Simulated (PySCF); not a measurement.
# Dipole response of Hs¹⁰⁶⁺ (hassium, charge +106)

1s2, closed-shell 1S. All numbers are calculated (PySCF 2.14, no relativity, point nucleus, in an even-tempered Gaussian basis (15 s from 460 bohr⁻², ratio 2.2; 7 p from 700 bohr⁻², ratio 2.4; 4 d from 2100 bohr⁻², ratio 2.4; 3 f from 3100 bohr⁻², ratio 2.4; 3 g from 4700 bohr⁻², ratio 2.4)). Coupled (time-dependent) response in atomic units; α is the mean over directions.

```json
{"method": "UHF", "mean α (bohr³)": "6.703e-08", "C₆ (like pair)": "1.670e-11", "S(−4)": "2.953e-15"}
{"method": "PBE0", "mean α (bohr³)": "6.712e-08", "C₆ (like pair)": "1.673e-11", "S(−4)": "2.962e-15"}
```

S(−4) is the Cauchy moment in α(ω) = α(0) + S(−4) ω² + …

α(iu) at UHF:

| u (hartree) | α(iu) (bohr³) |
| --- | --- |
| 0 | 6.703e-08 |
| 500 | 6.630e-08 |
| 1000 | 6.422e-08 |
| 2000 | 5.712e-08 |
| 3000 | 4.842e-08 |
| 4000 | 4.011e-08 |
| 5000 | 3.302e-08 |
| 7500 | 2.079e-08 |
| 10000 | 1.387e-08 |
| 15000 | 7.229e-09 |
| 25000 | 2.906e-09 |

For an ion, C₆ is the dispersion term alone; charge-induced terms of lower order in 1/R come first.

A non-relativistic calculation at this Z misses sizeable relativistic shifts.
